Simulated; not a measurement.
Values are calculated unless marked as measured or tabulated.
Charge is removed step by step from the 6p level of the thorium ion Th3+, starting from [Rn] 5f1. Code: a radial shooting solver on a logarithmic mesh with Libxc functionals. Model: scalar-relativistic Kohn-Sham, r2SCAN, spin-unpolarised, spherical densities, finite nucleus; meta-GGA in the generalised Kohn-Sham scheme; Fermi nuclear charge, rms radius 5.7848 fm.

\begin{tabular}{lrrr}
removed (e) & E - E(0) (eV) & eigenvalue (eV) & E minus straight line (eV) \\ \hline
0 & 0.000 & -43.387 & 0.000 \\
0.125 & 5.506 & -44.776 & -0.616 \\
0.25 & 11.187 & -46.172 & -1.058 \\
0.375 & 17.042 & -47.577 & -1.324 \\
0.5 & 23.073 & -48.989 & -1.415 \\
0.625 & 29.282 & -50.409 & -1.329 \\
0.75 & 35.668 & -51.837 & -1.065 \\
0.875 & 42.233 & -53.272 & -0.622 \\
1 & 48.977 & -54.713 & 0.000 \\
\end{tabular}

Removing the whole electron costs 48.977 eV by Delta-SCF, against 43.387 eV from minus the eigenvalue at the starting occupation. Slater's transition state (half an electron removed) gives 48.989 eV. Integrating minus the eigenvalue over the occupation (Janak's theorem) gives 49.010 eV. In this scalar-relativistic scheme the density is built from large components alone, so the theorem holds only approximately. The mean slope of the eigenvalue, de/dn, is 11.3 eV per electron.

Run times: 9 timed runs behind this took 0.15 s of wall time each, on one thread (processor not recorded).
